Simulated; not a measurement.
The numbers below are computed, except where a source is named.
The vanadium ion V2+, 21 electrons, occupied as [Ar] 3d3. Code: a radial shooting solver on a logarithmic mesh with Libxc functionals. Model: Dirac Kohn-Sham, PBE, spin-unpolarised, spherical densities, point nucleus; open shells are shared between the two j in proportion to 2j + 1.

X-ray form factor f0, the Fourier transform of the density (f0(0) = 21):

sin(theta)/lambda (1/angstrom),f0 (electrons)
0.05,20.695
0.1,19.840
0.15,18.587
0.2,17.116
0.25,15.583
0.3,14.102
0.4,11.546
0.5,9.662
0.6,8.374
0.8,6.892
1,5.965
1.25,4.924
1.5,3.948
2,2.507

Timing: the calculation behind this took 0.09 s of wall time on one thread (processor not recorded).
